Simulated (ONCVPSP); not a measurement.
How hard is this francium ONCV potential?

Fr, optimised norm-conserving Vanderbilt (ONCV), made with ONCVPSP 4.0.1 (PBE, scalar-relativistic). Core [Xe] 4f14 5d10, reference 6s2 6p6 (charge +1). Waves: 6s: rc 2.05 bohr, ncon 3, nbas 6, qcut 3.6 1/bohr, 2 projectors, debl 1.2 Ha; 6p: rc 3.15 bohr, ncon 4, nbas 8, qcut 5.3 1/bohr, 3 projectors, debl 3.6 Ha; d scattering state at 0.44 Ha: rc 2.45 bohr, ncon 5, nbas 9, qcut 4 1/bohr, 2 projectors, debl 2.9 Ha; f scattering state at 0.42 Ha: rc 2.05 bohr, ncon 4, nbas 7, qcut 5.3 1/bohr, local. Local part: the f channel. Core correction: none.

In the s channel the program set the typed energies aside and used -1.240, 0.250 Ha. In the d channel the program set the typed energies aside and used 0.050, 2.950 Ha.

Problem. For each optimised wave give the share of its norm inside rc, the residual kinetic energy above qcut (Ha) and the cutoffs (Ha) for errors of 10, 1, 0.1 and 0.01 mHa per electron.

Solution.

```tsv
wave	norm inside rc	residual KE	10 mHa	1 mHa	0.1 mHa	0.01 mHa
6s	0.729	3.0e-03	5.2	15.0	30.8	64.3
s projector 2	0.052	1.8e-03	4.7	7.3	18.9	26.8
6p	0.879	6.0e-09	2.5	6.3	8.3	10.1
p projector 2	0.133	4.0e-06	7.4	10.3	12.2	14.1
p projector 3	0.110	1.1e-04	11.1	12.3	18.2	37.2
d projector 1	0.081	8.6e-05	1.8	2.7	4.5	44.7
d projector 2	0.158	2.0e-02	17.6	57.6	64.9	71.4
f projector 1	0.255	1.2e-02	14.6	41.3	49.2	65.7
```

The occupied waves need 15 Ha and 31 Ha for 1 and 0.1 mHa. The cutoffs count occupied waves only; projector 2 of the d channel, the hardest unoccupied one, needs 58 Ha at the loose tolerance. Note: ghosts flagged at negative energy: s at -260.8 eV; GHOST(+) flagged for s at 72.5 eV, p at 153.3 eV. A true bound ghost makes a file unfit for plane-wave use.

The ONCVPSP run behind this needed 5.7 s (wall time) on one thread (processor not recorded).
